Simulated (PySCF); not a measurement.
A series of derivatives of CC(C)(C)C[SiH2]P

Parent skeleton `[CH3:1][C:2]([CH3:3])([CH3:4])[CH2:5][SiH2:6][PH2:7]`; one hydrogen on atom 1 is replaced by X. Hydrogens on one atom are averaged.

Theory: coordinates at the GFN2-xTB level, σ from GIAO-PBE0/pcSseg-1, in PySCF 2.14.0 with density-fitted response routines (one computed conformer, no relativistic terms, no solvent, one averaged value for each set of equivalent atoms).

Scale: TMS for ¹³C (σ = 186.93 ppm), ²⁹Si (σ = 349.16 ppm), ¹H (σ = 31.72 ppm); H3PO4 for ³¹P (σ = 318.38 ppm) (reference shieldings calculated alike).

Parent (X = H): C1 34.3, C2 31.8, C3/C4 34.3, C5 33.4, Si6 -57.2, P7 -307.8, H(C1) 1.07, H(C3)/H(C4) 1.07, H(C5) 0.96 ppm. Effects are Δδ = δ(X) − δ(H), positive for deshielding.

Problem. Order these by the shift of H(C3)/H(C4), most shielded first.
A. X = NH2
B. X = N=CH2
C. X = ethynyl

Solution. A (-0.16 ppm), C (+0.06 ppm), B (+0.18 ppm).

Problem. Order these by the shift of P7, most shielded first.
A. X = OH
B. X = NH2
C. X = CN

Solution. C (-2.4 ppm), B (-0.1 ppm), A (+9.0 ppm).

Problem. Order these by the shift of H(C1), most shielded first.
A. X = NH2
B. X = F
C. X = OH
D. X = ethynyl
E. X = N=CH2

Solution. D (+1.15 ppm), A (+1.53 ppm), E (+2.27 ppm), C (+2.70 ppm), B (+3.57 ppm).

Experimental scales use liquid or dissolved standards, which lie at an offset from isolated H3PO4.

Timing: 7 timed runs behind this (PBE0/pcSseg-1 NMR shielding; inputs of 22 to 25 atoms) took 43 to 80 s of wall time each (median 64 s), on one thread of Arm Neoverse V1. The hosts were shared, so the times are rough.
